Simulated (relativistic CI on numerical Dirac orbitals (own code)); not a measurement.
**Calculated levels, Mc⁹¹⁺**

These numbers are calculated, not measured: Dirac-Coulomb-Breit CI, separate exchange-only KLI orbitals for each configuration, model QED (radiative potential, 1s self-energy scaled to tabulated hydrogen-like ionisation energies up to Z = 110 and extrapolated), unscaled Slater integrals (own radial code, finite nucleus).

Configurations in the expansion (outside the closed core [Ne]): 3s²3p⁶3d⁶, 3s²3p⁵3d⁷, 3s²3p⁴3d⁸, 3s3p⁶3d⁷, 3p⁶3d⁸, 3s²3p⁶3d⁵4s, 3s3p⁵3d⁸, 3s²3p⁶3d⁵4p, 3s²3p⁶3d⁵4d, 3s²3p⁴3d⁷4s, 3s²3p⁵3d⁶4s, 3s²3p⁶3d⁵4f, 3s²3p⁶3d⁴4s², 3s²3p⁴3d⁷4p, 3s²3p⁵3d⁶4p, 3s²3p⁶3d⁴4s4p, 3s²3p⁴3d⁷4d, 3s²3p⁶3d⁵5s, 3s²3p⁵3d⁵4s², 3s²3p⁵3d⁶4d, 3s3p⁶3d⁶4s, 3s²3p⁶3d⁵6s, 3s3p⁶3d⁵4s², 3p⁶3d⁷4s, 3p⁶3d⁷4p, 3p⁶3d⁶4s². Levels of other configurations are missing.

The lowest level is 3s²3p⁶3d⁶ ³F4, with 43 % of that term; Hund's rules for 3s²3p⁶3d⁶ give ⁵D with J = 4, of which the calculation keeps J, while another term leads.

```csv
No.,Configuration,Term,J,E (eV),%,Next component (%),Landé g
1,3s²3p⁶3d⁶,³F,4,0.00,43,21 ⁵D,1.178
2,3s²3p⁶3d⁶,³P,2,16.85,34,23 ³D,1.186
3,3s²3p⁶3d⁶,³P,0,56.00,60,32 ¹S,
4,3s²3p⁶3d⁶,⁵D,4,544.17,47,23 ³H,1.165
5,3s²3p⁶3d⁶,⁵D,3,546.01,50,32 ³F,1.264
6,3s²3p⁶3d⁶,³H,6,552.59,61,38 ¹I,1.070
7,3s²3p⁶3d⁶,³G,5,555.07,63,37 ³H,1.107
8,3s²3p⁶3d⁶,⁵D,1,556.30,37,32 ³P,1.157
9,3s²3p⁶3d⁶,³F,2,572.05,46,29 ³P,0.997
10,3s²3p⁶3d⁶,³D,3,573.93,35,25 ¹F,1.053
11,3s²3p⁶3d⁶,³P,0,588.95,49,46 ¹S,
12,3s²3p⁶3d⁶,¹G,4,599.51,52,25 ³F,1.032
13,3s²3p⁶3d⁶,³F,3,603.79,60,34 ¹F,1.036
14,3s²3p⁶3d⁶,³P,1,605.59,78,18 ³D,1.291
15,3s²3p⁶3d⁶,¹D,2,605.87,35,26 ³P,1.095
16,3s²3p⁶3d⁶,⁵D,2,1099.85,66,19 ³P,1.379
17,3s²3p⁶3d⁶,⁵D,0,1104.35,68,29 ¹S,
18,3s²3p⁶3d⁶,³H,4,1105.16,42,31 ³F,1.090
19,3s²3p⁶3d⁶,³H,5,1110.83,63,37 ³G,1.062
20,3s²3p⁶3d⁶,⁵D,3,1111.79,41,18 ³G,1.184
21,3s²3p⁶3d⁶,¹I,6,1112.84,61,38 ³H,1.032
22,3s²3p⁶3d⁶,³F,3,1127.02,42,34 ³G,0.975
23,3s²3p⁶3d⁶,¹G,4,1129.14,47,42 ³G,1.010
24,3s²3p⁶3d⁶,³D,1,1129.73,51,36 ³P,0.958
25,3s²3p⁵3d⁷,⁵G°,6,1133.37,52,40 ³H°,1.211
26,3s²3p⁶3d⁶,³F,2,1134.88,35,30 ³P,1.029
27,3s²3p⁵3d⁷,³G°,5,1151.77,47,33 ⁵F°,1.193
28,3s²3p⁵3d⁷,³P°,0,1156.54,61,33 ¹S°,
29,3s²3p⁵3d⁷,³D°,3,1157.86,49,19 ³F°,1.202
30,3s²3p⁶3d⁶,³F,2,1158.32,62,23 ³P,0.891
```

Energies count from the lowest computed level; ° marks odd parity.

The mean weight of the leading LS term, summed over parents, in these 30 levels is 51 %, and that of the leading jj configuration (from the same eigenvectors) 100 %, so jj coupling describes them better and the LS labels are nominal.

At this charge energies of transitions that change n are usually good to better than 1 %, and those within a shell (Δn = 0) to a few per cent.

LS names give the leading component of a level, which can be under half, so a name can repeat, a term be missing and a line seem to break the LS rules.

Cost: the run behind this took 21 s on one thread (processor not recorded).
